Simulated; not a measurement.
Isolated molecules relaxed with PBE0-D4/def2-TZVP; ΔE leaves out vibrations. CCSD(T)/CBS adds triple-zeta CCSD(T) − MP2 to the extrapolated MP2 energy (def2 sets, frozen cores). DFT in def2-TZVPP. def2 core potentials past Kr. For I, Sb outer-core shells are correlated without core-valence functions, which leaves a few kJ/mol of doubt a bond. One conformer a species, not always the lowest.

`C[SiH2][CH2][SbH2]` + HI → `[SbH2][I]` + `C[SiH2]C`  (ligand exchange at the Sb–C bond)

CCSD(T)/CBS gives -108.5 kJ/mol.

Another level gave -125.7 kJ/mol. Which?
A. PBE0-D4/def2-TZVPP
B. PBE/def2-TZVPP
C. BLYP/def2-TZVPP
D. RPA@PBE/def2-TZVPP

C. BLYP -125.7, PBE0-D4 -114.1, PBE -118.6, RPA@PBE/def2-TZVPP -90.9 kJ/mol.

What do rigid-rotor, harmonic-oscillator terms from PBE0-D4/def2-TZVP frequencies (298.15 K, 1 bar) make of the CCSD(T)/CBS value? (Estimate.)

The program gave: ΔZPE = +11.4 kJ/mol, ΔH = -99.2 kJ/mol, ΔS = 9 J/(mol·K), ΔG = -101.7 kJ/mol. Modes under 50 cm⁻¹ make the entropy rough.

Largest T1 diagnostic among the species: 0.012.

In def2-TZVPP, CCSD(T) changes the Hartree–Fock value by +35.4 kJ/mol (the triples alone add +3.5 kJ/mol) and MP2 changes it by +31.9 kJ/mol. The D4 term adds +10.0 kJ/mol with B3LYP and +5.7 kJ/mol with PBE0; it sums over pairs of atoms, weighted by their polarisabilities, and B3LYP, whose exchange is more repulsive, gets the larger term.

CCSD(T)/CBS has its own doubt, a few kJ/mol and more with outer-core shells, so smaller differences from it don't rank the levels.

B3LYP here is the variant with VWN-RPA as its local correlation; programs differ in this.

Wall times of runs on species here (2 to 13 atoms): PBE0-D4/def2-TZVPP single point (4 runs), 0.35 to 2.8 s each; PBE0-D4/def2-TZVP relaxation (4 runs), 2 to 96 s each; CCSD(T)/def2-TZVPP single point (4 runs), 0.8 s to 2.8 min each; PBE0-D4/def2-TZVP vibrational analysis (4 runs), 3.6 s to 2.6 min each. They ran on 2 to 4 threads of Arm Neoverse V1 or Intel Xeon Platinum 8488C (where recorded). Some hosts were shared with other jobs. The program was a development build.
